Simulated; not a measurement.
The xenon ion Xe4+, 50 electrons, occupied as [Kr] 4d8 5s2 5p2 6s2 (not the ground configuration). Method: Dirac Kohn-Sham, PBE, spin-unpolarised, spherical densities, point nucleus; open shells fill j = l - 1/2 first; computed with a radial shooting solver on a logarithmic mesh with Libxc functionals.

Normalised radial functions P(r) = r R(r) (large component), r in bohr:

```
   r/bohr * 4d5/2, o 5p3/2 (the largest magnitude, 1.2, reaches the edge; | marks zero, & curves that meet)
 0.004679                             &
 0.005447                             &
 0.006291                             &
 0.007265                             &
 0.008458                             &
 0.009768                             *o
  0.01128                             *o
  0.01313                             *o
  0.01517                             *o
  0.01766                             * o
  0.02039                             * o
  0.02355                             * o
  0.02742                             |* o
  0.03166                             |* o
  0.03686                             |*  o
  0.04257                             | * o
  0.04916                             |  * o
  0.05723                             |   *o
   0.0661                             |    &
  0.07633                             |   o *
  0.08887                             |  o    *
   0.1026                             | o       *
   0.1195                             o           *
    0.138                           o |             *
   0.1594                         o   |              *
   0.1855                       o     |              *
   0.2142                      o      |             *
   0.2474                      o      |           *
    0.288                        o    |      *
   0.3327                           o |*
   0.3873                       *     |  o
   0.4473                *            |      o
   0.5165          *                  |         o
   0.6013    *                        |          o
   0.6945  *                          |        o
   0.8085  *                          |    o
   0.9337     *                     o |
    1.078         *          o        |
    1.255              &              |
     1.45          o        *         |
    1.674         o             *     |
    1.949           o              *  |
    2.251              o            * |
    2.621                   o        *|
    3.026                      o      *
    3.495                         o   *
    4.069                           o *
    4.699                            o*
    5.427                             &
    6.318                             &
    7.296                             &
    8.494                             &
     9.81                             &
```

4d5/2: eigenvalue -130.28 eV, 1 radial node at r = 0.344 bohr, <r> = 0.842 bohr, 90 % of the charge inside 1.26 bohr. 5p3/2 (empty): eigenvalue -58.229 eV, 3 radial nodes at r = 0.118, 0.354, 0.901 bohr, <r> = 1.80 bohr, 90 % of the charge inside 2.57 bohr.

Run time: the run behind this took 0.14 s on one thread (processor not recorded).
